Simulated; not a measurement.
All-electron atom: the aluminium ion Al+ in [He] 2s2 2p5.5 3s2 4s0.5 (fractional occupations, a model configuration). Method: non-relativistic Kohn-Sham, r2SCAN, spin-polarised, spherical densities, point nucleus; open shells are filled with parallel spins first; meta-GGA in the generalised Kohn-Sham scheme; computed with a radial shooting solver on a logarithmic mesh with Libxc functionals.

Local quantities along the radius. ELF = 1/(1 + alpha^2) is the electron localisation function; alpha = (tau - tau_W)/tau_unif compares the Pauli kinetic energy density with that of the uniform gas (summed over spins).

```
   r/bohr * ELF (the largest magnitude, 1, reaches the edge; | marks zero)
 0.006581 |                                                      *
 0.008639 |                                                      *
  0.01134 |                                                      *
  0.01476 |                                                      *
  0.01938 |                                                      *
  0.02544 |                                                      *
  0.03312 |                                                      *
  0.04348 |                                                      *
  0.05707 |                                                      *
  0.07431 |                                                      *
  0.09754 |                                                    *
    0.127 |                                          *
   0.1667 |                  *
   0.2188 |         *
   0.2849 |                    *
    0.374 |                                       *
   0.4909 |                                              *
   0.6392 |                                              *
    0.839 |                                     *
    1.101 |        *
    1.434 |    *
    1.882 |                                         *
    2.471 |                                                    *
    3.217 |            *
    4.223 | *
    5.543 |                                             *
    7.217 |                                                      *
    9.473 |                                                      *
    12.43 |                                                      *
```

On this mesh the ELF has minima near r = 0.22, 1.3, 4.2 bohr, which separate the shells, and maxima near 0.56 (0.87), 2.5 (0.96).

The run behind this took 0.14 s of wall time on one thread (processor not recorded).
